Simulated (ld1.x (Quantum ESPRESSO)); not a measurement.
## Hf: PAW pseudisation with LDA (PZ), scalar-relativistic reference atom.

hafnium, PAW, made with ld1.x (Quantum ESPRESSO) 7.5 (LDA (PZ), scalar-relativistic). Core [Kr] 4d10 4f14 5s2, reference 5p6 5d2 6s1.75 6p0.25. Waves: 6s (bound): rcut 2.35, rcutus 2.50 bohr; 6s channel at 0.95 Ry: rcut 2.35, rcutus 2.50 bohr; 5p (bound): rcut 2.20, rcutus 2.45 bohr; 6p (bound): rcut 2.20, rcutus 2.45 bohr; 5d (bound): rcut 2.05, rcutus 2.25 bohr; 5d channel at 1.7 Ry: rcut 2.05, rcutus 2.25 bohr. Local part: all-electron potential smoothed inside 1.80 bohr (lloc = -1). Core correction: a·sin(br)/r model core, default radius (core density twice the valence density). Augmentation charge: PSQ, inside the norm-conserving radii.

All-electron outer shells of the reference configuration (LDA (PZ), scalar-relativistic, ld1.x):

```csv
shell,level (eV),outermost node (bohr),outermost maximum (bohr)
5s,-67.55,0.55,1.01
5p,-36.09,0.60,1.16
4f,-17.42,–,0.45
6s,-5.52,1.37,2.85
5d,-3.19,0.67,1.69
6p,-1.66,1.66,4.00
```

**Question.** Does this generation succeed?

**Answer.** No. ld1.x (Quantum ESPRESSO) 7.5 stopped with "new_paw_hamiltonian: negative rho": the pseudo-density turned negative during the self-consistent test, most likely because a state had been found with a wrong node count and its wave set to zero before. Before that it printed "Warning: n=1, l=0 expected 0 nodes, found 1".

The calculation behind this lasted 0.57 s of wall time on one thread (processor not recorded).
